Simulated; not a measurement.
Values are calculated unless marked as measured or tabulated.
Q: These are the eigenvalues of the occupied orbitals of an atom or ion with whole-number occupations (hartree). Level of theory: scalar-relativistic Kohn-Sham, PBEsol, spin-polarised, spherical densities, point nucleus (a radial shooting solver on a logarithmic mesh with Libxc functionals).

orbital  eigenvalue
1s up     -3625.383
1s down   -3625.380
2s up     -661.1224
2s down   -661.1210
2p up     -560.5951
2p down   -560.5929
3s up     -163.0078
3s down   -163.0059
3p up     -134.5973
3p down   -134.5952
3d up     -107.4317
3d down   -107.4298
4s up     -39.72838
4s down   -39.72530
4p up     -30.42999
4p down   -30.42669
4d up     -20.23546
4d down   -20.23179
4f up      -9.12146
4f down    -9.11744
5s up      -8.56389
5s down    -8.55542
5p up      -5.84570
5p down    -5.83689
5d up      -2.84770
5d down    -2.82907
6s up      -1.90972
6s down    -1.82546
6p up      -1.31137

Which element is it, and in what charge state? The configuration may be excited. Open shells, if any, are filled with parallel spins first.

A: Z = 86, radon, charge +3: Rn3+ in [Hg] 6p3. The list shows which subshells hold electrons but not how many an open one holds; the 1s level, -3625.4 hartree, gives Z - s = 85.2 by -(Z - s)^2/2, which with screening and relativity narrows Z to a few neighbours, and the depths of the outer levels then fix element, charge and occupations together.

Cost: the calculation behind this needed 0.33 s of wall time on one thread (processor not recorded).
